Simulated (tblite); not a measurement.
Record of a relaxation.

C4H10AsOSi (doublet state).
Numbering: `[CH2:1][AsH:2][Si@H:3]1[CH2:4][CH2:5][CH2:6][O:7]1` (hydrogens: H8, H9 on C1; H10 on As2; H11 on Si3; H12, H13 on C4; H14, H15 on C5; H16, H17 on C6)

Computed with GFN2-xTB (tblite), gas phase: L-BFGS steps from a force-field or distance-geometry start until the largest atomic force falls under 0.01 eV/Å. 9 of its 111 geometries are shown.

Step 0: E = -591.7319 eV, largest atomic force 3.125 eV/Å
```
atom  x, y, z in Å  |  force x, y, z in eV/Å
C1      3.650    0.228    0.914   -1.150  -0.368  -2.185
As2     2.092   -0.925    0.594    1.319  -0.178   1.475
Si3     0.315    0.164   -0.327    0.274   1.546  -0.055
C4     -1.224   -0.902   -0.367    0.892  -0.959  -0.941
C5     -2.196   -0.034    0.349   -2.569  -1.779  -0.029
C6     -1.550    1.016    1.139   -0.671   2.279   1.851
O7     -0.339    1.413    0.630    1.618  -1.412  -1.192
H8      4.582   -0.181    0.516   -0.068  -0.109   0.489
H9      3.462    1.201    0.418    0.071  -0.239   0.862
H10     2.556   -2.152   -0.271   -0.174   0.787   0.057
H11     0.586    0.731   -1.656   -0.095   0.246  -0.034
H12    -1.520   -1.056   -1.418    0.004  -0.220   0.508
H13    -1.062   -1.896    0.100   -0.233   0.528  -0.220
H14    -2.781   -0.685    1.033   -0.103   0.412  -0.249
H15    -2.919    0.391   -0.374    0.373  -0.043   0.292
H16    -2.212    1.921    1.127    0.347  -0.279   0.074
H17    -1.449    0.781    2.233    0.163  -0.211  -0.703
```

Step 14: E = -592.9270 eV, largest atomic force 0.211 eV/Å
```
atom  x, y, z in Å  |  force x, y, z in eV/Å
C1      3.556    0.194    0.408   -0.083  -0.035   0.057
As2     2.098   -0.899    0.790    0.001  -0.115   0.046
Si3     0.374    0.149   -0.353   -0.155   0.063  -0.061
C4     -1.202   -0.928   -0.392   -0.095  -0.023   0.055
C5     -2.243   -0.076    0.343   -0.006   0.039  -0.016
C6     -1.534    1.030    1.143    0.054   0.004   0.055
O7     -0.258    1.298    0.626    0.034  -0.027  -0.041
H8      4.544   -0.203    0.588    0.141  -0.002  -0.125
H9      3.459    1.236    0.666    0.040   0.191   0.079
H10     2.441   -1.972   -0.214   -0.083  -0.035   0.035
H11     0.621    0.813   -1.639    0.028   0.029  -0.061
H12    -1.542   -1.153   -1.401    0.034  -0.041   0.077
H13    -1.052   -1.881    0.120    0.014   0.019  -0.002
H14    -2.853   -0.678    1.024    0.048   0.082  -0.133
H15    -2.909    0.392   -0.383    0.038  -0.024  -0.009
H16    -2.104    1.968    1.123    0.044  -0.120   0.021
H17    -1.403    0.725    2.188   -0.055  -0.004   0.023
```

Step 28: E = -592.9870 eV, largest atomic force 0.236 eV/Å
```
atom  x, y, z in Å  |  force x, y, z in eV/Å
C1      3.526    0.225    0.454   -0.106   0.061  -0.052
As2     2.072   -0.866    0.851   -0.038  -0.006  -0.063
Si3     0.356    0.151   -0.389    0.148  -0.071   0.169
C4     -1.200   -0.951   -0.368    0.020  -0.015   0.036
C5     -2.238   -0.047    0.293    0.012   0.042  -0.036
C6     -1.514    0.994    1.155   -0.005  -0.006   0.018
O7     -0.245    1.280    0.629   -0.044   0.063  -0.052
H8      4.519   -0.155    0.256   -0.078   0.009   0.040
H9      3.488    1.220    0.878    0.144  -0.006  -0.001
H10     2.367   -1.959   -0.133    0.061  -0.054  -0.042
H11     0.603    0.821   -1.667   -0.001   0.040  -0.099
H12    -1.548   -1.288   -1.341    0.037  -0.010   0.009
H13    -1.008   -1.839    0.236   -0.071  -0.052   0.060
H14    -2.947   -0.614    0.899    0.012   0.066  -0.031
H15    -2.793    0.479   -0.483   -0.021   0.004  -0.043
H16    -2.070    1.936    1.192   -0.035  -0.045   0.064
H17    -1.375    0.625    2.178   -0.036  -0.021   0.023
```

Step 41: E = -593.0225 eV, largest atomic force 0.072 eV/Å
```
atom  x, y, z in Å  |  force x, y, z in eV/Å
C1      3.498    0.263    0.458    0.039   0.012  -0.015
As2     2.075   -0.854    0.877    0.033  -0.002   0.048
Si3     0.353    0.142   -0.359   -0.006   0.015  -0.016
C4     -1.195   -0.977   -0.302    0.054   0.003  -0.011
C5     -2.241   -0.005    0.227    0.020  -0.011  -0.035
C6     -1.522    0.965    1.161   -0.011  -0.014   0.001
O7     -0.278    1.307    0.605   -0.009   0.029   0.020
H8      4.409   -0.102    0.011    0.030  -0.024   0.014
H9      3.614    1.176    1.024    0.000   0.026  -0.010
H10     2.387   -1.928   -0.125   -0.008   0.013  -0.061
H11     0.570    0.787   -1.666   -0.001  -0.043   0.048
H12    -1.483   -1.401   -1.261   -0.055  -0.015   0.044
H13    -1.046   -1.801    0.398   -0.024  -0.016  -0.004
H14    -3.058   -0.504    0.749   -0.009   0.010  -0.019
H15    -2.652    0.560   -0.610   -0.030   0.027   0.002
H16    -2.092    1.885    1.315    0.005   0.008  -0.013
H17    -1.345    0.497    2.138   -0.027  -0.018   0.007
```

Step 55: E = -593.0331 eV, largest atomic force 0.059 eV/Å
```
atom  x, y, z in Å  |  force x, y, z in eV/Å
C1      3.542    0.271    0.427    0.012   0.009  -0.009
As2     2.120   -0.854    0.852    0.031  -0.039  -0.032
Si3     0.349    0.129   -0.318    0.028   0.021   0.016
C4     -1.205   -0.980   -0.285   -0.033  -0.014   0.011
C5     -2.257    0.003    0.216   -0.019   0.009   0.012
C6     -1.551    0.963    1.169    0.014   0.022   0.007
O7     -0.291    1.294    0.640    0.044   0.012   0.025
H8      4.482   -0.132    0.080   -0.019   0.015   0.009
H9      3.636    1.204    0.967   -0.011  -0.022  -0.014
H10     2.403   -1.885   -0.208   -0.003   0.012   0.037
H11     0.586    0.740   -1.634   -0.030   0.029  -0.010
H12    -1.488   -1.407   -1.243   -0.009  -0.016  -0.001
H13    -1.087   -1.803    0.422    0.014  -0.013   0.014
H14    -3.091   -0.486    0.721    0.000  -0.005  -0.040
H15    -2.646    0.573   -0.630    0.016   0.002   0.033
H16    -2.112    1.890    1.317    0.003  -0.009  -0.030
H17    -1.398    0.490    2.148   -0.037  -0.014  -0.029
```

Step 69: E = -593.0443 eV, largest atomic force 0.056 eV/Å
```
atom  x, y, z in Å  |  force x, y, z in eV/Å
C1      3.581    0.279    0.373   -0.045   0.020   0.017
As2     2.182   -0.874    0.804   -0.042   0.032   0.020
Si3     0.352    0.112   -0.267   -0.006  -0.036  -0.005
C4     -1.208   -0.995   -0.247    0.037   0.004   0.025
C5     -2.254    0.029    0.172    0.017  -0.006   0.008
C6     -1.583    0.949    1.188    0.001   0.007  -0.007
O7     -0.260    1.207    0.787    0.023  -0.015   0.006
H8      4.542   -0.110    0.071    0.014  -0.021  -0.029
H9      3.644    1.214    0.914   -0.018  -0.008  -0.017
H10     2.450   -1.891   -0.267    0.011  -0.001  -0.032
H11     0.489    0.767   -1.583    0.024   0.005   0.028
H12    -1.478   -1.477   -1.183    0.040   0.018   0.035
H13    -1.117   -1.768    0.519   -0.012  -0.032  -0.033
H14    -3.146   -0.429    0.601   -0.018   0.016  -0.015
H15    -2.544    0.622   -0.697   -0.014  -0.008   0.015
H16    -2.104    1.905    1.281   -0.005   0.023  -0.008
H17    -1.553    0.472    2.175   -0.007  -0.001  -0.008
```

Step 82: E = -593.0491 eV, largest atomic force 0.049 eV/Å
```
atom  x, y, z in Å  |  force x, y, z in eV/Å
C1      3.562    0.281    0.350   -0.014  -0.036  -0.018
As2     2.193   -0.900    0.805    0.043  -0.009  -0.010
Si3     0.361    0.093   -0.226   -0.001   0.026   0.022
C4     -1.198   -1.005   -0.232   -0.039   0.021  -0.002
C5     -2.243    0.030    0.166   -0.008   0.016   0.006
C6     -1.592    0.953    1.194    0.021   0.017   0.007
O7     -0.241    1.162    0.857   -0.027  -0.029   0.015
H8      4.525   -0.100    0.044    0.009   0.021  -0.013
H9      3.609    1.228    0.868    0.000   0.013   0.019
H10     2.458   -1.887   -0.301   -0.004  -0.004   0.020
H11     0.506    0.782   -1.523    0.013  -0.007  -0.004
H12    -1.448   -1.476   -1.178    0.002  -0.002   0.005
H13    -1.126   -1.791    0.524   -0.026   0.021  -0.008
H14    -3.153   -0.412    0.576    0.031   0.000  -0.036
H15    -2.507    0.625   -0.711   -0.008  -0.046   0.016
H16    -2.085    1.928    1.235   -0.010  -0.012   0.002
H17    -1.628    0.502    2.193    0.019   0.009  -0.020
```

Step 96: E = -593.0517 eV, largest atomic force 0.021 eV/Å
```
atom  x, y, z in Å  |  force x, y, z in eV/Å
C1      3.554    0.288    0.327    0.017   0.012   0.003
As2     2.223   -0.921    0.814   -0.007   0.000   0.001
Si3     0.371    0.075   -0.181    0.008  -0.005   0.002
C4     -1.198   -1.007   -0.218    0.001  -0.005  -0.007
C5     -2.239    0.041    0.150   -0.003  -0.004  -0.001
C6     -1.603    0.953    1.197   -0.005   0.000   0.000
O7     -0.239    1.134    0.907    0.010  -0.002   0.003
H8      4.511   -0.055   -0.037   -0.006  -0.004  -0.004
H9      3.603    1.222    0.870    0.005   0.001  -0.002
H10     2.460   -1.895   -0.308    0.005   0.001   0.007
H11     0.536    0.770   -1.474   -0.003  -0.004   0.004
H12    -1.430   -1.482   -1.166   -0.008  -0.002  -0.007
H13    -1.159   -1.786    0.546    0.003  -0.003  -0.006
H14    -3.163   -0.396    0.532   -0.007   0.012  -0.001
H15    -2.474    0.634   -0.734   -0.007  -0.001   0.002
H16    -2.081    1.936    1.222   -0.003   0.000   0.002
H17    -1.678    0.503    2.193    0.001   0.004   0.005
```

Step 110: E = -593.0523 eV, largest atomic force 0.010 eV/Å
```
atom  x, y, z in Å  |  force x, y, z in eV/Å
C1      3.559    0.295    0.325   -0.001  -0.009  -0.001
As2     2.232   -0.913    0.826    0.008   0.005   0.004
Si3     0.371    0.064   -0.175   -0.004  -0.004  -0.001
C4     -1.206   -1.010   -0.223    0.000   0.001   0.000
C5     -2.242    0.042    0.149    0.004   0.001  -0.001
C6     -1.604    0.950    1.198    0.000  -0.001   0.002
O7     -0.236    1.118    0.919   -0.003   0.001   0.001
H8      4.506   -0.050   -0.064   -0.006   0.001   0.002
H9      3.623    1.228    0.870    0.000   0.004  -0.002
H10     2.474   -1.896   -0.286   -0.003  -0.001  -0.001
H11     0.538    0.763   -1.466   -0.002  -0.002  -0.003
H12    -1.440   -1.476   -1.176    0.005   0.000   0.002
H13    -1.174   -1.795    0.534    0.000   0.000  -0.004
H14    -3.169   -0.389    0.530    0.002  -0.002  -0.004
H15    -2.476    0.638   -0.735    0.000   0.003   0.002
H16    -2.074    1.938    1.216    0.001   0.002   0.003
H17    -1.690    0.505    2.196   -0.001   0.001   0.001
```

Q: Summarise the path.

A: The energy falls by 1.3204 eV from step 0 to step 110; nine tenths of that is first reached at step 13. It falls at every step. The largest force goes from 3.125 to 0.010 eV/Å. Among the bonds C1–As2 changes most, from 1.965 to 1.864 Å; the atoms move by 0.416 Å rms after alignment.

Q: Follow the three bonds and two angles with the largest change from start to end.

A: 
```
step  E above end (eV)  largest force (eV/Å)  C1–As2 (Å)  Si3–O7 (Å)  As2–H10 (Å)  Si3–As2–H10 (°)  C1–As2–Si3 (°)
   0            1.3204                 3.125       1.965       1.704        1.571            112.4           113.8
   5            0.2788                 0.653       1.856       1.644        1.539             99.8           100.6
  10            0.1517                 0.205       1.864       1.635        1.505            100.4           102.4
  14            0.1253                 0.211       1.862       1.637        1.509             99.3           102.5
  19            0.1053                 0.204       1.867       1.635        1.513             98.2           102.3
  24            0.0838                 0.202       1.863       1.636        1.503             96.3           101.8
  29            0.0610                 0.202       1.862       1.637        1.505             96.9           101.7
  33            0.0444                 0.211       1.860       1.638        1.504             98.0           100.5
  38            0.0331                 0.106       1.859       1.641        1.510             96.8           100.3
  43            0.0274                 0.101       1.859       1.638        1.497             95.6           101.1
  48            0.0230                 0.074       1.860       1.639        1.506             93.9           101.3
  53            0.0203                 0.051       1.863       1.639        1.500             94.2           101.8
  57            0.0179                 0.063       1.862       1.639        1.506             94.8           102.3
  62            0.0140                 0.081       1.862       1.640        1.499             95.4           102.5
  67            0.0091                 0.052       1.864       1.639        1.505             95.7           102.9
  72            0.0066                 0.057       1.862       1.639        1.505             95.6           102.6
  77            0.0050                 0.037       1.862       1.637        1.502             95.6           102.5
  81            0.0037                 0.054       1.863       1.638        1.505             95.4           101.8
  86            0.0018                 0.040       1.863       1.636        1.504             94.9           100.8
  91            0.0009                 0.019       1.864       1.637        1.504             94.8           100.5
  96            0.0006                 0.021       1.863       1.636        1.505             94.8           100.3
 100            0.0004                 0.018       1.864       1.636        1.504             94.8           100.4
 105            0.0002                 0.023       1.863       1.637        1.505             94.8           100.2
 110            0.0000                 0.010       1.864       1.636        1.504             94.9           100.4
```

What follows is the cost of the whole relaxation. On Arm Neoverse V2, one thread, shared host with 96 logical CPUs at a one-minute load of 47, this took 0.7 s.
